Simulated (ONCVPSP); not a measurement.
What the settings do to the ONCV potential of nobelium (No)

Base potential:

| Quantity | Value |
| --- | --- |
| Element | No (Z = 102) |
| Generator | ONCVPSP 4.0.1 |
| Type | optimised norm-conserving Vanderbilt (ONCV) |
| Functional | PBEsol |
| Relativity | fully relativistic |
| Frozen core | [Xe] 4f14 5d10 |
| Valence charge | 24 |
| Reference configuration | 5f14 6s2 6p6 7s1 (charge +1) |
| Partial waves | 6s+7s: rc 2.30 bohr, ncon 3, nbas 8, qcut 6.3 1/bohr, 2 projectors; 6p: rc 2.35 bohr, ncon 4, nbas 9, qcut 5.2 1/bohr, 2 projectors, debl 3.4 Ha; d scattering state at 0.22 Ha: rc 1.95 bohr, ncon 4, nbas 7, qcut 4.9 1/bohr, 2 projectors, debl 2.4 Ha; 5f: rc 0.85 bohr, ncon 4, nbas 8, qcut 12.9 1/bohr, 1 projector |
| Local potential | polynomial inside 0.60 bohr (lpopt 4, dvloc0 0 Ha) |
| Core correction | polynomial model core, fcfact 0.65 |

Open shells are filled in proportion to 2j + 1.

In the d channel the program set the typed energies aside and used 0.050, 2.450 Ha (j = l + 1/2; the other j can differ).

Cutoffs, loose and tight: the cutoffs (Ha) at which the residual kinetic energy of the hardest occupied pseudo-wave falls to 1 and 0.1 mHa per electron. They do not see the model core or the augmentation charge, which bear on the density cutoff. Test errors are all-electron minus pseudo excitation energies from the reference, over the configurations 5f14 6s2 6p6 7s2; 5f14 6s2 6p6 7s0; 5f13 6s2 6p6 7s0; 5f14 6s2 6p5 7s2. A dash means not determined; rows that change the core or the reference have their own tests.

A true bound ghost makes a file unfit for plane-wave use even where its test errors are small: the radial tests pick states by their node count and pass the ghost by.

```csv
change,outcome,"cutoff, loose","cutoff, tight",bound ghosts,GHOST(+) flags above zero,largest test error (meV)
base,"generated, projector energies reset by the program",230 Ha,368 Ha,"s, p3/2, d5/2, p1/2, d3/2","s, p3/2",-31
f: rc 1.28,"generated, projector energies reset by the program",69 Ha,76 Ha,"s, p3/2, d5/2, p1/2, d3/2","s, p3/2",-27
s: qcut 6.6; p: qcut 5.5; d: qcut 5.2; f: qcut 13.6,"generated, projector energies reset by the program",138 Ha,352 Ha,"s, p3/2, d5/2, p1/2, d3/2","s, p3/2",-30
"core correction polynomial model core, fcfact 1","generated, projector energies reset by the program",230 Ha,368 Ha,"s, p3/2, d5/2, p1/2, d3/2","s, p3/2",-31
functional LDA (Perdew-Wang 92),"generated, projector energies reset by the program",233 Ha,369 Ha,"s, p3/2, d5/2, p1/2, d3/2","s, p3/2",+31
"reference 5f14 6s2 6p6 7s1.75 7p0.25; wave 6p: rc 2.35 bohr, ncon 4, nbas 9, qcut 5.2 1/bohr, 2 projectors, debl 3.4 Ha becomes 6p+7p: rc 2.35 bohr, ncon 4, nbas 9, qcut 5.2 1/bohr, 2 projectors","generated, projector energies reset by the program",230 Ha,368 Ha,"s, p3/2, d5/2, p1/2, d3/2","s, p3/2",+0.5 over the solved tests; 2 of 4 tests not solved or not reliable
f: rc 1.18,"generated, projector energies reset by the program",73 Ha,82 Ha,"s, p3/2, d5/2, p1/2, d3/2","s, p3/2",-29
scalar-relativistic,"generated, projector energies reset by the program",223 Ha,367 Ha,"s, p, d",s,-95
```

Cost: 8 timed runs behind this needed 10 to 16 s of wall time each (median 12 s), on one thread (processor not recorded).
